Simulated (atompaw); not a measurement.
thulium (Tm) PAW (atompaw): all-electron and pseudo phase curves

* Element: Tm (Z = 69)
* Generator: atompaw 4.2.0.5
* Type: PAW
* Functional: PBE
* Relativity: scalar-relativistic
* Frozen core: [Kr] 4d10 5s2
* Valence charge: 21
* Reference configuration: 4f12 5p6 5d1 6s2 6p0
* Partial waves: 6s (bound); 6s channel at 2.8 Ry; 5p (bound); 6p (bound, empty); 5d (bound); 5d channel at 4 Ry; 4f (bound); 4f channel at 0.15 Ry
* Local potential: troulliermartins scheme with l = 4 at 0 Ry, radius 2.60 bohr
* Core correction: smooth core density matched at 1.64 bohr
* Augmentation charge: besselshape compensation charge, radius 2.35 bohr; PAW radius 3.00 bohr; waves and projectors: bloechl

The phase is arctan(r·u′/u) with u = r·R(r), unwrapped; energies in Ry, scanned from -4 to 5 Ry. A pole is an energy at which the radial function vanishes at the test radius. The pseudo phase is shifted by a multiple of π to meet the all-electron one at the reference energy, and phase errors are pseudo minus all-electron; the curves can meet again beyond the range given. Levels narrower than the energy grid can be missing from the lists of poles.

```json
{"channel": "s", "radius (bohr)": "3.01", "reference energy (Ry)": "-0.33", "poles, all-electron": "1.69", "poles, pseudo": "0.26, 1.69", "unbroken range about the reference energy with phases within 0.05 rad": "below 0.2", "phase error 1 Ry above the reference energy (rad)": "-3.139"}
{"channel": "p", "radius (bohr)": "3.01", "reference energy (Ry)": "-0.10", "poles, all-electron": "-2.16, 2.98", "poles, pseudo": "-2.16, 2.90", "unbroken range about the reference energy with phases within 0.05 rad": "below 4.7", "phase error 1 Ry above the reference energy (rad)": "-0.005"}
{"channel": "d", "radius (bohr)": "3.01", "reference energy (Ry)": "-0.14", "poles, all-electron": "0.44", "poles, pseudo": "0.44", "unbroken range about the reference energy with phases within 0.05 rad": "the whole range", "phase error 1 Ry above the reference energy (rad)": "-0.000"}
{"channel": "f", "radius (bohr)": "3.01", "reference energy (Ry)": "-0.70", "poles, all-electron": "-0.70, 3.18", "poles, pseudo": "-0.70, 3.72", "unbroken range about the reference energy with phases within 0.05 rad": "below 1.2", "phase error 1 Ry above the reference energy (rad)": "+0.000"}
```

Phases in the p channel:

| E (Ry) | all-electron | pseudo |
| --- | --- | --- |
| -4.00 | 1.386 | 1.386 |
| -3.52 | 1.368 | 1.368 |
| -3.04 | 1.338 | 1.338 |
| -2.56 | 1.246 | 1.246 |
| -2.08 | -1.661 | -1.661 |
| -1.60 | -1.791 | -1.792 |
| -1.12 | -1.858 | -1.858 |
| -0.64 | -1.947 | -1.947 |
| -0.16 | -2.118 | -2.118 |
| 0.32 | -2.596 | -2.596 |
| 0.80 | -3.751 | -3.756 |
| 1.28 | -4.334 | -4.338 |
| 1.76 | -4.531 | -4.535 |
| 2.24 | -4.627 | -4.632 |
| 2.72 | -4.687 | -4.694 |
| 3.20 | -4.732 | -4.742 |
| 3.68 | -4.773 | -4.787 |
| 4.16 | -4.814 | -4.838 |
| 4.64 | -4.865 | -4.912 |

The atompaw run behind this took 62 s (wall time) on one thread (processor not recorded).
